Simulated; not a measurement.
Reactions of C2H8AlB (`C[B](C)[AlH2]`).

Isolated molecules relaxed with PBE0-D4/def2-TZVP; ΔE leaves out vibrations. CCSD(T)/CBS is the MP2 limit (def2-TZVPP, def2-QZVPP) plus CCSD(T) − MP2 in def2-TZVPP, frozen cores. This one scheme is used for every species, atoms too. Functionals use def2-TZVPP. Open shells (•) are unrestricted, without spin–orbit coupling. Spin–orbit coupling would lower the free atoms: a little for Al, B, C. For Ga, Ge outer-core shells are correlated without core-valence functions, so the limit isn't a true one: a few kJ/mol of doubt a bond, and 10 to 20 or more in all where bonds break to atoms. Scalar relativity is left out up to krypton. One conformer a species, not always the lowest.

```json
{"reaction": "`C[B](C)[AlH2]` + `C[SiH3]` → `C[SiH2][B](C)[AlH2]` + CH₄", "CCSD/CBS(def2) (kJ/mol)": "12", "ωB97X-V (kJ/mol)": "12", "ωB97M-V (kJ/mol)": "14", "B2PLYP (kJ/mol)": "15", "CCSD(T)/CBS(def2) (kJ/mol)": "10"}
{"reaction": "`C[B](C)[AlH2]` + `C=C(F)CS` → `C[B](F)[AlH2]` + `C=C(C)CS`", "CCSD/CBS(def2) (kJ/mol)": "-180", "ωB97X-V (kJ/mol)": "-171", "ωB97M-V (kJ/mol)": "-172", "B2PLYP (kJ/mol)": "-178", "CCSD(T)/CBS(def2) (kJ/mol)": "-180"}
{"reaction": "`C[B](C)[AlH2]` + `[SiH3][SiH2][SiH3]` → `[AlH2][SiH]([SiH3])[SiH3]` + `CBC`", "CCSD/CBS(def2) (kJ/mol)": "-61", "ωB97X-V (kJ/mol)": "-59", "ωB97M-V (kJ/mol)": "-60", "B2PLYP (kJ/mol)": "-61", "CCSD(T)/CBS(def2) (kJ/mol)": "-62"}
{"reaction": "`C[B](C)[AlH2]` + `C#C` → `C#CB(C)C` + `[AlH3]`", "CCSD/CBS(def2) (kJ/mol)": "-94", "ωB97X-V (kJ/mol)": "-96", "ωB97M-V (kJ/mol)": "-99", "B2PLYP (kJ/mol)": "-101", "CCSD(T)/CBS(def2) (kJ/mol)": "-94"}
{"reaction": "`C[B](C)[AlH2]` + `Cl[SiH](Cl)[O][GeH3]` → `C[B]([AlH2])[GeH3]` + `CO[SiH](Cl)Cl`", "CCSD/CBS(def2) (kJ/mol)": "137", "ωB97X-V (kJ/mol)": "136", "ωB97M-V (kJ/mol)": "139", "B2PLYP (kJ/mol)": "139", "CCSD(T)/CBS(def2) (kJ/mol)": "135"}
{"reaction": "`C[B](C)[AlH2]` + `N[SiH](O)Cl` → `C[BH][AlH2]` + `C[Si](N)(O)Cl`", "CCSD/CBS(def2) (kJ/mol)": "-7", "ωB97X-V (kJ/mol)": "-8", "ωB97M-V (kJ/mol)": "-8", "B2PLYP (kJ/mol)": "-6", "CCSD(T)/CBS(def2) (kJ/mol)": "-7"}
{"reaction": "`C[B](C)[AlH2]` → Al• + B• + 2 C• + 8 H•", "CCSD/CBS(def2) (kJ/mol)": "4085", "ωB97X-V (kJ/mol)": "4146", "ωB97M-V (kJ/mol)": "4145", "B2PLYP (kJ/mol)": "4094", "CCSD(T)/CBS(def2) (kJ/mol)": "4124"}
{"reaction": "`C[B](C)[AlH2]` + `OC[NH][GeH3]` → `C[B]([AlH2])[GeH3]` + `CNCO`", "CCSD/CBS(def2) (kJ/mol)": "72", "ωB97X-V (kJ/mol)": "73", "ωB97M-V (kJ/mol)": "76", "B2PLYP (kJ/mol)": "75", "CCSD(T)/CBS(def2) (kJ/mol)": "72"}
{"reaction": "`C[B](C)[AlH2]` + `CC(N)=S` → `CC(=S)[NH][AlH2]` + `CBC`", "CCSD/CBS(def2) (kJ/mol)": "-133", "ωB97X-V (kJ/mol)": "-128", "ωB97M-V (kJ/mol)": "-133", "B2PLYP (kJ/mol)": "-136", "CCSD(T)/CBS(def2) (kJ/mol)": "-134"}
{"reaction": "`C[B](C)[AlH2]` + `C[O][Ga]([CH3])[NH2]` → `CO[B](C)[AlH2]` + `[CH3][Ga]([CH3])[NH2]`", "CCSD/CBS(def2) (kJ/mol)": "-69", "ωB97X-V (kJ/mol)": "-68", "ωB97M-V (kJ/mol)": "-73", "B2PLYP (kJ/mol)": "-71", "CCSD(T)/CBS(def2) (kJ/mol)": "-71"}
```

Largest T1 diagnostic: 0.018, for Al•.

Wall times of runs on species here (4 to 15 atoms): PBE0-D4/def2-TZVPP single point (26 runs), 0.25 to 4.5 s each on 2 to 4 threads, plus one NVIDIA H100 GPU for one of the runs; B97M-V/def2-TZVPP single point (19 runs), 0.85 to 14 s each on 2 to 4 threads, plus one NVIDIA H100 GPU for one of the runs; wB97X-V/def2-TZVPP single point (26 runs), 0.75 to 13 s each on 2 to 4 threads, plus one NVIDIA H100 GPU for one of the runs; MP2/def2-QZVPP single point (22 runs), 6 to 41 s each on 2 to 4 threads, plus one NVIDIA H100 GPU for one of the runs; PBE0-D4/def2-TZVP relaxation (26 runs), 0.85 s to 2.2 min each on 2 to 4 threads, plus one NVIDIA H100 GPU for one of the runs; PBE0-D4/def2-TZVP vibrational analysis (19 runs), 1.7 s to 3.7 min each on 2 to 4 threads, plus one NVIDIA H100 GPU for one of the runs. They ran on various AMD EPYC, Arm Neoverse and Intel Xeon processors (where recorded). Some hosts and some GPUs were shared with other jobs. The program was a development build.
